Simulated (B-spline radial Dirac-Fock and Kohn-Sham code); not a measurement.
**Electron momentum distribution of Ra⁶⁶⁺: Compton profiles**

System: Ra⁶⁶⁺, configuration [Ar] 3d4.

Method: the impulse approximation on configuration-average Dirac-Fock orbitals. Computed with a B-spline atomic structure program. pz is in atomic units of momentum; subshell profiles are per electron, for a selection of subshells; open shells are spread over both j values by their weights.

```csv
pz,J total,J 2s1/2,J 2p3/2,J 3p3/2,J 3d5/2
0,0.5927,0.0282,0.0159,0.0371,0.0245
0.8,0.5914,0.0281,0.0159,0.0371,0.0245
1,0.5906,0.0281,0.0159,0.0371,0.0245
1.2,0.5896,0.0281,0.0159,0.0371,0.0245
1.4,0.5885,0.0280,0.0159,0.0371,0.0245
1.6,0.5872,0.0280,0.0159,0.0371,0.0245
1.8,0.5858,0.0279,0.0159,0.0371,0.0245
2,0.5842,0.0278,0.0159,0.0370,0.0245
2.5,0.5793,0.0276,0.0159,0.0370,0.0245
3,0.5735,0.0274,0.0159,0.0368,0.0245
4,0.5586,0.0267,0.0158,0.0364,0.0245
5,0.5397,0.0260,0.0158,0.0355,0.0245
7,0.4915,0.0240,0.0157,0.0321,0.0243
10,0.4036,0.0203,0.0154,0.0236,0.0230
15,0.2661,0.0137,0.0142,0.00933,0.0178
20,0.1760,0.00814,0.0122,0.00302,0.0110
30,0.08816,0.00223,0.00730,0.00184,0.00288
40,0.04762,0.000827,0.00370,0.00133,0.000672
60,0.01688,0.000677,0.000834,0.000332,4.70e-05
100,0.003966,0.000304,5.98e-05,2.22e-05,< 1e-6
```

J(0) = 0.5927. The 3p3/2 subshell gives the largest part, 25 %.

Mean momentum ⟨p⟩ by subshell (a.u.): 1s1/2 102, 2s1/2 36.8, 2p1/2 47.8, 2p3/2 39.5, 3s1/2 19.5, 3p1/2 23.0, 3p3/2 20.6, 3d3/2 24.6, 3d5/2 23.9.
